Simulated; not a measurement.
Species: the radon ion Rn50+. Configuration: [Kr]. Calculated with a radial shooting solver on a logarithmic mesh with Libxc functionals: Dirac Kohn-Sham, PBE, spin-unpolarised, spherical densities, finite nucleus; Fermi nuclear charge, rms radius 5.6915 fm.

Unscreened Slater integrals over Kohn-Sham orbitals (hartree). Large and small components are both included. Empty in this configuration: 4d3/2.

| integral | value |
|---|---|
| F0(4p3/2,4p3/2) | 2.6284 |
| F2(4p3/2,4p3/2) | 1.3576 |
| F0(4p3/2,4p1/2) | 2.7184 |
| G2(4p3/2,4p1/2) | 1.3486 |
| F0(4p3/2,4s1/2) | 2.6988 |
| G1(4p3/2,4s1/2) | 1.7871 |
| F0(4p3/2,3d5/2) | 3.3327 |
| F2(4p3/2,3d5/2) | 0.96904 |
| G1(4p3/2,3d5/2) | 0.30917 |
| G3(4p3/2,3d5/2) | 0.31496 |
| F0(4p3/2,4d3/2) | 2.6772 |
| F2(4p3/2,4d3/2) | 1.3529 |
| G1(4p3/2,4d3/2) | 1.6248 |
| G3(4p3/2,4d3/2) | 1.0535 |
| F0(4p1/2,4p1/2) | 2.8244 |
| F0(4p1/2,4s1/2) | 2.8002 |
| G1(4p1/2,4s1/2) | 1.8547 |
| F0(4p1/2,3d5/2) | 3.5321 |
| G3(4p1/2,3d5/2) | 0.35151 |
| F0(4p1/2,4d3/2) | 2.7773 |
| G1(4p1/2,4d3/2) | 1.7735 |
| F0(4s1/2,4s1/2) | 2.7792 |
| F0(4s1/2,3d5/2) | 3.4720 |
| G2(4s1/2,3d5/2) | 0.33554 |
| F0(4s1/2,4d3/2) | 2.7554 |
| G2(4s1/2,4d3/2) | 1.3512 |
| F0(3d5/2,3d5/2) | 6.0681 |
| F2(3d5/2,3d5/2) | 3.1177 |
| F4(3d5/2,3d5/2) | 2.0120 |
| F0(3d5/2,4d3/2) | 3.4830 |
| F2(3d5/2,4d3/2) | 1.0736 |
| G2(3d5/2,4d3/2) | 0.41896 |
| G4(3d5/2,4d3/2) | 0.33494 |
| F0(4d3/2,4d3/2) | 2.7413 |
| F2(4d3/2,4d3/2) | 1.3854 |

Time and hardware: the run behind this took 0.08 s (wall time) on one thread (processor not recorded).
